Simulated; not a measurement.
Problem. The mean radii <r> (bohr) of the occupied orbitals of an atom or ion are listed with their occupations. Method: scalar-relativistic Kohn-Sham, PBE, spin-unpolarised, spherical densities, finite nucleus; Fermi nuclear charge, rms radius of each element as measured or else 0.836 A^(1/3) + 0.57 fm; computed with a radial shooting solver on a logarithmic mesh with Libxc functionals.

orbital  occ.      <r>
1s          2  0.01143
2s          2  0.04790
2p          6  0.04633
3s          2   0.1241
3p          6   0.1312
3d         10   0.1201
4s          2   0.2658
4p          6   0.2917
4d         10   0.3012
4f         14   0.2897
5s          2   0.5354
5p          6   0.6104
5d         10   0.7020
6s          2    1.172
6p          6    1.494
5f         14   0.9858
7s          1    2.992

Name the element and its charge.

Solution. Z = 103, lawrencium, charge +2: Lr2+ in [Rn] 5f14 7s1. The 1s radius gives Z: for a bare nucleus <r> = (2 gamma + 1)/(2Z) with gamma = sqrt(1 - (Z/c)^2), 0.01126 bohr for Z = 103, and screening makes it slightly larger (0.01143 here). The occupations add up to 101, and the charge is Z minus that.

The calculation behind this took 0.14 s on one thread (processor not recorded).
